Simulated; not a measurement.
Initial-state core-level shifts of the fermium ion Fm+ when its valence configuration changes from [Rn] 5f12 7s1. Method: scalar-relativistic Kohn-Sham, LDA (Slater exchange, Perdew-Wang correlation), spin-unpolarised, spherical densities, point nucleus; computed with a radial shooting solver on a logarithmic mesh with Libxc functionals. Shifts are changes of the shell-averaged eigenvalues in eV (positive: less bound).

valence,2p,3d,4d,6s
5f11 7s2,-6.950,-7.237,-7.194,-5.395
5f11 7s1 7p1,-8.722,-9.001,-8.962,-7.178
5f12 7p1,-1.788,-1.776,-1.781,-1.840
5f12 7s0.5 7p0.5,-0.908,-0.902,-0.905,-0.934
5f11 6d1 7s1,-5.665,-5.970,-5.933,-4.049
5f10.5 7s1.5 7p1,-12.491,-12.938,-12.860,-9.960
5f11 6d1 7p1,-7.377,-7.676,-7.644,-5.781
5f11.5 6d0.5 7s1,-2.800,-2.943,-2.929,-2.046
5f10 7s1 7p2,-18.102,-18.726,-18.599,-14.444

Run times: 10 timed runs behind this needed 0.26 to 0.3 s of wall time each (median 0.28 s), on one thread (processor not recorded).
